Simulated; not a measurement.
Nudged elastic band run: C$_{2}$H$_{7}$AsS

The input (input.yaml):

```yaml
crystal:
  periodic: [false, false, false]
  atoms:
    - { symbol: C, position_ang: [-0.76589, 1.591543, -0.020489] }
    - { symbol: S, position_ang: [0.91011, 1.174907, -0.588559] }
    - { symbol: C, position_ang: [0.797499, -0.638223, -0.667812] }
    - { symbol: As, position_ang: [0.969279, -1.506724, 1.141046] }
    - { symbol: H, position_ang: [-0.805577, 2.6957, 0.050517] }
    - { symbol: H, position_ang: [-0.988321, 1.16579, 0.978547] }
    - { symbol: H, position_ang: [-1.533557, 1.254808, -0.74711] }
    - { symbol: H, position_ang: [1.669042, -0.968013, -1.267647] }
    - { symbol: H, position_ang: [-0.122487, -0.952885, -1.200267] }
    - { symbol: H, position_ang: [0.343842, -2.855397, 0.708081] }
    - { symbol: H, position_ang: [-0.40864, -1.018505, 1.634394] }
basis:
  gaussian: { orbitals: def2-SVP }
hamiltonian:
  xc: pbe
  dispersion: d4
neb:
  order_check: false
  images: 7
  f_tol: 0.05
  max_iterations: 60
  max_displacement: 0.5
  optimiser: lbfgs
  final_atoms:
    - { symbol: C, position_ang: [-0.68506217, 1.51117122, 0.08160297] }
    - { symbol: S, position_ang: [0.95397555, 0.98383577, -0.49302163] }
    - { symbol: C, position_ang: [0.65126375, -0.77225434, -0.8428988] }
    - { symbol: As, position_ang: [0.31681002, -2.05447413, 0.67271272] }
    - { symbol: H, position_ang: [-0.60196509, 2.58917423, 0.319582] }
    - { symbol: H, position_ang: [-0.99190855, 0.96840891, 0.99947361] }
    - { symbol: H, position_ang: [-1.45687702, 1.37824057, -0.70459451] }
    - { symbol: H, position_ang: [1.56855442, -1.13273875, -1.35079617] }
    - { symbol: H, position_ang: [-0.18422909, -0.8926293, -1.56561313] }
    - { symbol: H, position_ang: [1.33789837, -1.38747111, 1.61362707] }
    - { symbol: H, position_ang: [-0.84316019, -1.24826207, 1.29062686] }
  initial_path:
    images:
      - { positions_ang: [[-0.76589, 1.591543, -0.020489], [0.91011, 1.174907, -0.588559], [0.797499, -0.638223, -0.667812], [0.969279, -1.506724, 1.141046], [-0.805577, 2.6957, 0.050517], [-0.988321, 1.16579, 0.978547], [-1.533557, 1.254808, -0.74711], [1.669042, -0.968013, -1.267647], [-0.122487, -0.952885, -1.200267], [0.343842, -2.855397, 0.708081], [-0.40864, -1.018505, 1.634394]] }
      - { positions_ang: [[-0.74790724, 1.57337045, -0.01754208], [0.9267463, 1.14076701, -0.52453017], [0.73704071, -0.65527264, -0.66655778], [0.84017394, -1.54996793, 1.12310791], [-0.79023216, 2.68678548, 0.07036045], [-1.02523821, 1.14502611, 0.95411296], [-1.48727025, 1.27554595, -0.78335046], [1.61995776, -1.01408955, -1.25025143], [-0.17505216, -0.91598398, -1.20459682], [0.57324621, -2.86956933, 0.65841256], [-0.40616489, -0.87361056, 1.66153585]] }
      - { positions_ang: [[-0.72992448, 1.5551979, -0.01459517], [0.9433826, 1.10662702, -0.46050134], [0.67658242, -0.67232229, -0.66530356], [0.71106887, -1.59321187, 1.10516982], [-0.77488732, 2.67787097, 0.09020391], [-1.06215543, 1.12426223, 0.92967893], [-1.4409835, 1.2962839, -0.81959092], [1.57087353, -1.06016611, -1.23285587], [-0.22761731, -0.87908297, -1.20892664], [0.80265041, -2.88374167, 0.60874412], [-0.40368979, -0.72871611, 1.6886777]] }
      - { positions_ang: [[-0.71194171, 1.53702535, -0.01164825], [0.9600189, 1.07248703, -0.3964725], [0.61612413, -0.68937193, -0.66404934], [0.58196381, -1.6364558, 1.08723174], [-0.75954249, 2.66895645, 0.11004736], [-1.09907264, 1.10349834, 0.90524489], [-1.39469675, 1.31702185, -0.85583138], [1.52178929, -1.10624266, -1.2154603], [-0.28018247, -0.84218195, -1.21325645], [1.03205462, -2.897914, 0.55907568], [-0.40121468, -0.58382167, 1.71581956]] }
      - { positions_ang: [[-0.69395895, 1.5188528, -0.00870134], [0.9766552, 1.03834704, -0.33244367], [0.55566584, -0.70642158, -0.66279512], [0.45285875, -1.67969974, 1.06929365], [-0.74419765, 2.66004193, 0.12989082], [-1.13598986, 1.08273445, 0.88081086], [-1.34841, 1.3377598, -0.89207184], [1.47270505, -1.15231921, -1.19806473], [-0.33274763, -0.80528094, -1.21758627], [1.26145882, -2.91208634, 0.50940724], [-0.39873958, -0.43892723, 1.74296141]] }
      - { positions_ang: [[-0.69173476, 1.51693241, 0.01387474], [0.97098528, 1.02471922, -0.37258816], [0.57956532, -0.72287977, -0.70782104], [0.41884656, -1.77339333, 0.97014842], [-0.70863951, 2.64232501, 0.17731361], [-1.09996953, 1.05415307, 0.91047654], [-1.37552675, 1.34787999, -0.8452025], [1.49666739, -1.14742409, -1.23624759], [-0.29561799, -0.82711803, -1.30459299], [1.28056871, -2.53093253, 0.7854622], [-0.50984473, -0.64126094, 1.62987777]] }
      - { positions_ang: [[-0.68951056, 1.51501201, 0.03645082], [0.96531537, 1.0110914, -0.41273265], [0.60346479, -0.73933796, -0.75284696], [0.38483438, -1.86708693, 0.87100319], [-0.67308137, 2.62460808, 0.22473641], [-1.0639492, 1.02557168, 0.94014223], [-1.40264351, 1.35800018, -0.79833317], [1.52062973, -1.14252898, -1.27443045], [-0.25848836, -0.84895512, -1.3915997], [1.2996786, -2.14977872, 1.06151716], [-0.62094988, -0.84359465, 1.51679414]] }
      - { positions_ang: [[-0.68728637, 1.51309162, 0.0590269], [0.95964546, 0.99746359, -0.45287714], [0.62736427, -0.75579615, -0.79787288], [0.3508222, -1.96078053, 0.77185795], [-0.63752323, 2.60689115, 0.2721592], [-1.02792888, 0.9969903, 0.96980792], [-1.42976026, 1.36812037, -0.75146384], [1.54459208, -1.13763386, -1.31261331], [-0.22135872, -0.87079221, -1.47860642], [1.31878849, -1.76862492, 1.33757212], [-0.73205504, -1.04592836, 1.4037105]] }
      - { positions_ang: [[-0.68506217, 1.51117122, 0.08160297], [0.95397555, 0.98383577, -0.49302163], [0.65126375, -0.77225434, -0.8428988], [0.31681002, -2.05447413, 0.67271272], [-0.60196509, 2.58917423, 0.319582], [-0.99190855, 0.96840891, 0.99947361], [-1.45687702, 1.37824057, -0.70459451], [1.56855442, -1.13273875, -1.35079617], [-0.18422909, -0.8926293, -1.56561313], [1.33789837, -1.38747111, 1.61362707], [-0.84316019, -1.24826207, 1.29062686]] }
```

Run as:

```bash
$ dft run input.yaml --threads 2 --pin off --max-ram 3072MiB --backend cpu --events-out ev --progress --plain --runs-dir out
```

Output, in part (warnings, iteration lines, the closing report on the highest movable image, with atoms numbered from 0):

```
NEB end point (image 0): max|allowed force component| = 5.170e-3 eV/Å (the criterion of neb.relax_end_points is 1.000e-2)
NEB end point (image 8): max|allowed force component| = 8.837e-3 eV/Å (the criterion of neb.relax_end_points is 1.000e-2)
NEB iter   1: max|band force component| = 3.955e1 eV/Å  barrier→ = 8.2151 eV  barrier← = 8.2339 eV  Δτ_max = 0.5000 Å  (352 SCF iters)
NEB iter   2: max|band force component| = 8.685e0 eV/Å  barrier→ = 3.3653 eV  barrier← = 3.3841 eV  Δτ_max = 0.1027 Å  (227 SCF iters)
NEB iter   3: max|band force component| = 3.653e0 eV/Å  barrier→ = 3.2387 eV  barrier← = 3.2575 eV  Δτ_max = 0.1053 Å  (210 SCF iters)
NEB iter   4: max|band force component| = 2.246e0 eV/Å  barrier→ = 2.9793 eV  barrier← = 2.9981 eV  Δτ_max = 0.1517 Å  (207 SCF iters)
NEB iter   5: max|band force component| = 1.765e0 eV/Å  barrier→ = 2.5376 eV  barrier← = 2.5564 eV  Δτ_max = 0.1767 Å  (208 SCF iters)
NEB iter   6: max|band force component| = 2.216e0 eV/Å  barrier→ = 2.0699 eV  barrier← = 2.0887 eV  Δτ_max = 0.0425 Å  (206 SCF iters)
NEB iter   7: max|band force component| = 1.749e0 eV/Å  barrier→ = 1.9858 eV  barrier← = 2.0046 eV  Δτ_max = 0.1622 Å  (211 SCF iters)
NEB iter   8: max|band force component| = 2.225e0 eV/Å  barrier→ = 1.7978 eV  barrier← = 1.8166 eV  Δτ_max = 0.0432 Å  (206 SCF iters)
NEB iter   9: max|band force component| = 8.407e-1 eV/Å  barrier→ = 1.7151 eV  barrier← = 1.7339 eV  Δτ_max = 0.0429 Å  (211 SCF iters)
NEB iter  10: max|band force component| = 6.414e-1 eV/Å  barrier→ = 1.6192 eV  barrier← = 1.6380 eV  Δτ_max = 0.0570 Å  (212 SCF iters)
NEB iter  11: max|band force component| = 9.648e-1 eV/Å  barrier→ = 1.5101 eV  barrier← = 1.5289 eV  Δτ_max = 0.0179 Å  (208 SCF iters)
NEB iter  12: max|band force component| = 2.480e0 eV/Å  barrier→ = 1.5251 eV  barrier← = 1.5439 eV  CI = image 3  Δτ_max = 0.0425 Å  (214 SCF iters)
NEB iter  13: max|band force component| = 2.173e0 eV/Å  barrier→ = 1.6804 eV  barrier← = 1.6992 eV  CI = image 3  Δτ_max = 0.5000 Å  (185 SCF iters)
NEB iter  14: max|band force component| = 2.781e0 eV/Å  barrier→ = 1.2678 eV  barrier← = 1.2866 eV  CI = image 3  Δτ_max = 0.0501 Å  (214 SCF iters)
NEB iter  15: max|band force component| = 1.976e0 eV/Å  barrier→ = 1.3159 eV  barrier← = 1.3347 eV  CI = image 3  Δτ_max = 0.1697 Å  (212 SCF iters)
NEB iter  16: max|band force component| = 1.997e0 eV/Å  barrier→ = 1.9377 eV  barrier← = 1.9565 eV  CI = image 3  Δτ_max = 0.0464 Å  (212 SCF iters)
NEB iter  17: max|band force component| = 1.309e0 eV/Å  barrier→ = 1.8685 eV  barrier← = 1.8873 eV  CI = image 3  Δτ_max = 0.0674 Å  (204 SCF iters)
NEB iter  18: max|band force component| = 8.208e-1 eV/Å  barrier→ = 1.9217 eV  barrier← = 1.9405 eV  CI = image 3  Δτ_max = 0.0373 Å  (210 SCF iters)
NEB iter  19: max|band force component| = 5.181e-1 eV/Å  barrier→ = 1.9264 eV  barrier← = 1.9452 eV  CI = image 3  Δτ_max = 0.0407 Å  (194 SCF iters)
NEB iter  20: max|band force component| = 6.211e-1 eV/Å  barrier→ = 1.8964 eV  barrier← = 1.9152 eV  CI = image 3  Δτ_max = 0.0092 Å  (202 SCF iters)
NEB iter  21: max|band force component| = 4.340e-1 eV/Å  barrier→ = 1.9003 eV  barrier← = 1.9191 eV  CI = image 3  Δτ_max = 0.0163 Å  (178 SCF iters)
NEB iter  22: max|band force component| = 2.737e-1 eV/Å  barrier→ = 1.9076 eV  barrier← = 1.9264 eV  CI = image 3  Δτ_max = 0.0253 Å  (181 SCF iters)
NEB iter  23: max|band force component| = 1.691e-1 eV/Å  barrier→ = 1.9067 eV  barrier← = 1.9255 eV  CI = image 3  Δτ_max = 0.0149 Å  (196 SCF iters)
NEB iter  24: max|band force component| = 3.866e-1 eV/Å  barrier→ = 1.9024 eV  barrier← = 1.9212 eV  CI = image 3  Δτ_max = 0.0059 Å  (197 SCF iters)
NEB iter  25: max|band force component| = 1.891e-1 eV/Å  barrier→ = 1.9013 eV  barrier← = 1.9201 eV  CI = image 3  Δτ_max = 0.0057 Å  (169 SCF iters)
NEB iter  26: max|band force component| = 1.551e-1 eV/Å  barrier→ = 1.9022 eV  barrier← = 1.9210 eV  CI = image 3  Δτ_max = 0.0139 Å  (160 SCF iters)
NEB iter  27: max|band force component| = 1.773e-1 eV/Å  barrier→ = 1.9007 eV  barrier← = 1.9195 eV  CI = image 3  Δτ_max = 0.0026 Å  (182 SCF iters)
NEB iter  28: max|band force component| = 9.943e-2 eV/Å  barrier→ = 1.9003 eV  barrier← = 1.9191 eV  CI = image 3  Δτ_max = 0.0027 Å  (149 SCF iters)
NEB iter  29: max|band force component| = 1.485e-1 eV/Å  barrier→ = 1.9000 eV  barrier← = 1.9188 eV  CI = image 3  Δτ_max = 0.0022 Å  (153 SCF iters)
NEB iter  30: max|band force component| = 8.296e-2 eV/Å  barrier→ = 1.8997 eV  barrier← = 1.9185 eV  CI = image 3  Δτ_max = 0.0030 Å  (145 SCF iters)
NEB iter  31: max|band force component| = 1.325e-1 eV/Å  barrier→ = 1.8993 eV  barrier← = 1.9181 eV  CI = image 3  Δτ_max = 0.0019 Å  (154 SCF iters)
NEB iter  32: max|band force component| = 7.020e-2 eV/Å  barrier→ = 1.8990 eV  barrier← = 1.9178 eV  CI = image 3  Δτ_max = 0.0020 Å  (146 SCF iters)
NEB iter  33: max|band force component| = 1.332e-1 eV/Å  barrier→ = 1.8986 eV  barrier← = 1.9174 eV  CI = image 3  Δτ_max = 0.0020 Å  (151 SCF iters)
NEB iter  34: max|band force component| = 6.232e-2 eV/Å  barrier→ = 1.8984 eV  barrier← = 1.9172 eV  CI = image 3  Δτ_max = 0.0023 Å  (146 SCF iters)
NEB iter  35: max|band force component| = 1.254e-1 eV/Å  barrier→ = 1.8980 eV  barrier← = 1.9168 eV  CI = image 3  Δτ_max = 0.0018 Å  (151 SCF iters)
NEB iter  36: max|band force component| = 5.809e-2 eV/Å  barrier→ = 1.8977 eV  barrier← = 1.9165 eV  CI = image 3  Δτ_max = 0.0017 Å  (143 SCF iters)
NEB iter  37: max|band force component| = 1.235e-1 eV/Å  barrier→ = 1.8975 eV  barrier← = 1.9163 eV  CI = image 3  Δτ_max = 0.0018 Å  (150 SCF iters)
NEB iter  38: max|band force component| = 5.403e-2 eV/Å  barrier→ = 1.8973 eV  barrier← = 1.9161 eV  CI = image 3  Δτ_max = 0.0020 Å  (144 SCF iters)
NEB iter  39: max|band force component| = 1.187e-1 eV/Å  barrier→ = 1.8969 eV  barrier← = 1.9157 eV  CI = image 3  Δτ_max = 0.0017 Å  (149 SCF iters)
NEB iter  40: max|band force component| = 5.192e-2 eV/Å  barrier→ = 1.8967 eV  barrier← = 1.9155 eV  CI = image 3  Δτ_max = 0.0015 Å  (141 SCF iters)
NEB iter  41: max|band force component| = 1.151e-1 eV/Å  barrier→ = 1.8965 eV  barrier← = 1.9153 eV  CI = image 3  Δτ_max = 0.0017 Å  (149 SCF iters)
NEB iter  42: max|band force component| = 4.876e-2 eV/Å  barrier→ = 1.8963 eV  barrier← = 1.9151 eV  CI = image 3  Δτ_max = 0.0000 Å  (352 SCF iters)
Total energy: -73833.38687833 eV, -2713.3269217114 hartree
Atom 0 at    -0.749204     1.642439    -0.065858 Å, force    -0.007094     0.022207    -0.005931 eV/Å
Atom 1 at     0.947863     1.156233    -0.509317 Å, force    -0.018376     0.000512    -0.020785 eV/Å
Atom 2 at     0.646964    -0.613494    -0.763849 Å, force     0.009036    -0.005491     0.001831 eV/Å
Atom 3 at     0.462364    -1.662573     0.890316 Å, force    -0.003235    -0.014726     0.000818 eV/Å
Atom 4 at    -0.738010     2.730683     0.133064 Å, force     0.010252     0.017518    -0.015340 eV/Å
Atom 5 at    -1.097658     1.122445     0.848710 Å, force     0.001979     0.030645     0.006003 eV/Å
Atom 6 at    -1.449553     1.433599    -0.899864 Å, force    -0.029024     0.024126     0.007620 eV/Å
Atom 7 at     1.519841    -1.037673    -1.297214 Å, force     0.016053     0.013022     0.020707 eV/Å
Atom 8 at    -0.249387    -0.733998    -1.403038 Å, force     0.011493    -0.028304    -0.014986 eV/Å
Atom 9 at     1.026347    -3.034496     1.039530 Å, force     0.002848    -0.014489    -0.001912 eV/Å
Atom 10 at    -0.254265    -1.060166     2.048220 Å, force     0.006070    -0.045020     0.021975 eV/Å
Dipole moment:    -0.226968     0.023250    -0.111677 e Å
```

The run converged. Neighbouring images differ by up to 1.4 eV, so the band resolves the path poorly. The order of the stationary point at the top wasn't checked.

Final band (atoms are numbered from 1 in the order of the input):

| image | path coordinate (Å) | energy (kcal/mol) | height of As4 over the plane of its neighbours (Å) |
| --- | --- | --- | --- |
| 0 | 0.00 | 0.0 | -0.91 |
| 1 | 0.50 | 1.1 | -0.85 |
| 2 | 1.00 | 14.9 | -0.54 |
| 3 | 1.49 | 43.7 | 0.01 |
| 4 | 2.06 | 10.9 | 0.63 |
| 5 | 2.64 | 1.6 | 0.89 |
| 6 | 3.21 | 0.7 | 0.90 |
| 7 | 3.78 | -0.1 | 0.90 |
| 8 | 4.34 | -0.4 | 0.90 |

The run took 8.4 min on 2 threads of Arm Neoverse V2, with other jobs on the host, peak memory 0.16 GiB.
